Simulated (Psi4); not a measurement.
C6H4Cl, charge +1, singlet, geometry from GFN2-xTB (a state made from the parent by changing its charge).

Here is a job for Psi4.
```
memory 2 GB

molecule {
1 1
  Cl    2.21538854   -0.59179109   -0.07399577
  C     0.57568193   -0.22849919   -0.01985174
  C    -0.53414813   -0.96643647    0.00858587
  C    -1.84875217   -0.83707027    0.05064389
  C    -2.23708185    0.51831555    0.07405887
  C    -1.23808198    1.47570333    0.05090725
  C     0.08872126    1.12867509    0.00665267
  H    -2.57663542   -1.63314657    0.06669040
  H    -3.29046697    0.75255226    0.10884933
  H    -1.50747463    2.52443241    0.06805584
  H     0.87493754    1.87248232   -0.01164834
}

set basis sto-3g

energy('scf')
print_variables()
```

Task: Give the nuclear repulsion energy at the level HF/STO-3G in Psi4.

Result: 305.9451 Eh

Task: Give the total energy at the level HF/STO-3G.

Result: -680.9572 Eh

Task: What number of basis functions does HF/STO-3G give?

Result: 43
